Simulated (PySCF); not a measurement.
Where the electron goes

Species: C6H11Br.
Geometry (PBE0-D3(BJ)/def2-SVP, Å), atoms numbered from 1 in this order:
```
atom  x, y, z in Å
Br1    1.655    1.225    1.441
C2     1.239    0.610   -0.391
C3    -0.001    1.321   -0.910
C4    -1.279    0.850   -0.227
C5    -1.423   -0.668   -0.299
C6    -0.196   -1.370    0.275
C7     1.083   -0.903   -0.409
H8     2.129    0.916   -0.957
H9     0.122    2.411   -0.820
H10   -0.060    1.097   -1.992
H11   -1.257    1.168    0.830
H12   -2.150    1.345   -0.685
H13   -2.332   -0.991    0.232
H14   -1.556   -0.971   -1.354
H15   -0.122   -1.158    1.355
H16   -0.293   -2.463    0.175
H17    1.970   -1.380    0.034
H18    1.061   -1.202   -1.473
```

Method: TDDFT wB97X-D/def2-SVPD, vertical, gas phase, core orbitals frozen in the response (PySCF 2.14.0, density-fitted response routines). The wB97X-D/def2-SVPD calculation is non-relativistic and has no spin–orbit coupling, an omission that weighs most on bromine.

Kohn–Sham orbitals with the atoms that hold most of them (Löwdin shares over 4%, at most four atoms; ? is withheld):

```tsv
orbital	ε (eV)	atoms
LUMO+2	2.65	Br1 35%, H11 8%, H15 8%, H13 6%
LUMO+1	2.16	Br1 19%, H8 9%, C3 9%, C7 9%
LUMO	1.62	?
HOMO	?	?
HOMO-1	-9.65	Br1 80%, C2 7%
HOMO-2	-10.78	C5 16%, C6 15%, C4 15%, C7 10%
HOMO-3	-10.81	C5 16%, C4 13%, C6 13%, C3 11%
```

**Question.** Give the leading atoms of the HOMO.

**Answer.** Br1 (bonded to C) 75%; C2 (bonded to Br, 2 C and H) 9%.

**Question.** Which atoms hold the LUMO, and with what shares?

**Answer.** Br1 (bonded to C) 63%; C2 (bonded to Br, 2 C and H) 22%.

**Question.** What is the HOMO energy, and the HOMO–LUMO gap?

**Answer.** ε(HOMO) = -9.55 eV; the gap is 11.17 eV (0.4106 hartree).

**Question.** The HOMO–LUMO gap is 11.17 eV. Where does the response calculation put the lowest singlet, and from which orbitals?

**Answer.** S1 is at 6.13 eV (f = 0.0015), 5.04 eV below the gap, made of HOMO→LUMO (88%). 

**Question.** Give energy, strength and leading configuration of S1, S2 and S5, and follow the Löwdin shares of the leading atoms from the occupied to the empty orbital.

**Answer.** 
- S1 (6.13 eV, f 0.0015), HOMO→LUMO (88%): Br1 75% → 63%, C2 9% → 22%
- S2 (6.23 eV, f 0.0013), HOMO-1→LUMO (89%): Br1 80% → 63%, C2 7% → 22%
- S5 (8.22 eV, f 0.0069), HOMO-2→LUMO (77%): C5 16% → at most 4%, C6 15% → at most 4%, Br1 at most 10% → 63%, C2 at most 10% → 22%

Hardware: one thread, Arm Neoverse V2 (shared host). Cost: 2.6 min.

One conformer stands for the species.
